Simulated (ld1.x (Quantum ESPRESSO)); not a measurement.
**BP86 RRKJ dataset for uranium, scalar-relativistic all-electron reference.**

```
Element                 : uranium (U)
Generator               : ld1.x (Quantum ESPRESSO) 7.5
Type                    : norm-conserving RRKJ (Kleinman–Bylander form)
Functional              : BP86
Relativity              : scalar-relativistic
Frozen core             : [Xe] 4f14 5d10
Valence charge          : 14
Reference configuration : 5f3 6s2 6p6 6d1 7s1 7p0 (charge +1)
Partial waves           : 6s (bound): rc 2.30 bohr; 6p (bound): rc 2.30 bohr; 6d (bound): rc 4.20 bohr; 5f (bound): rc 1.70 bohr
Local potential         : all-electron potential smoothed inside 2.95 bohr (lloc = -2)
Core correction         : Bessel-smoothed model core, default radius (core density twice the valence density)
```

Occupied shells without a wave of their own: 7s. They enter only through the test configuration that unscreens the potential, and ld1.x also counts them in the model core charge.

Calculated quality:

| Quantity | Value |
| --- | --- |
| Cutoffs needed | 70 Ry and 80 Ry (the cutoffs (Ry, on a coarse ladder) from which the occupation-weighted sum of valence levels, in a spherical-Bessel basis at the reference potential, stays within 10 and 1 mRy of its value at 400 Ry) |
| Ghost test | no extra level below or beside the all-electron valence levels (s, p, d, f tested) (spherical-Bessel basis up to 400 Ry, 20 bohr box) |
| Largest excitation error | -327 meV (all-electron minus pseudo) for 5f3 6s2 6p6 6d0 7s0 7p0, out of 7 test configurations |

ld1.x takes every shell without a wave as core, so the model core holds the 7s electrons as well and exchange and correlation see them twice. This cancels in the reference configuration, but the file is broken for other ones, and its errors say nothing about a proper core correction.

Generation and tests took about 2.5 s on one core of a shared server CPU.
